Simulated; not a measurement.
Reaction (substitution at a C–C bond): `CCc1cccc(C)c1` + `N[SiH2]S` → `CS[SiH2]N` + `CCc1ccccc1`

Isolated molecules relaxed with PBE0-D4/def2-TZVP; ΔE leaves out vibrations. CCSD(T)/CBS is the MP2 limit (def2-TZVPP, def2-QZVPP) plus CCSD(T) − MP2 in def2-TZVPP, frozen cores. DFT in def2-TZVPP. HSE06 is defined as in plane-wave codes. One conformer a species, not always the lowest.

```tsv
species	HSE06 energy (Eh)
`CCc1cccc(C)c1`	-349.86971
`N[SiH2]S`	-745.20270
`CS[SiH2]N`	-784.47569
`CCc1ccccc1`	-310.58975
```

**Question.** Work out ΔE.

**Answer.** ΔE = (-784.47569) + (-310.58975) − (-349.86971) − (-745.20270) = 0.00697 Eh = +18.3 kJ/mol. CCSD(T)/CBS gives +18.7 kJ/mol.

Largest T1 diagnostic among the species: 0.010.

Leaving LDA and LC-ωPBE aside and taking each functional with its dispersion term where it has one, the values, not all of them listed here, spread over 6.1 kJ/mol, from BLYP-D4 to B97M-V. LDA lies +7.5 kJ/mol from PBE without D4. From BLYP to BHLYP (50 % exact exchange), in def2-TZVPP and without D4, ΔE moves by +4.1 kJ/mol. At CCSD(T), def2-SVP lies +11.7 kJ/mol from the extrapolated value and def2-TZVPP +2.9 kJ/mol.

Wall-clock times of runs on species here: PBE0-D4/def2-TZVP vibrational analysis (2 runs), 65 to 75 s each. They ran on 2 to 4 threads of Arm Neoverse V1 or Intel Xeon 6975P-C. Shared hosts; development build.
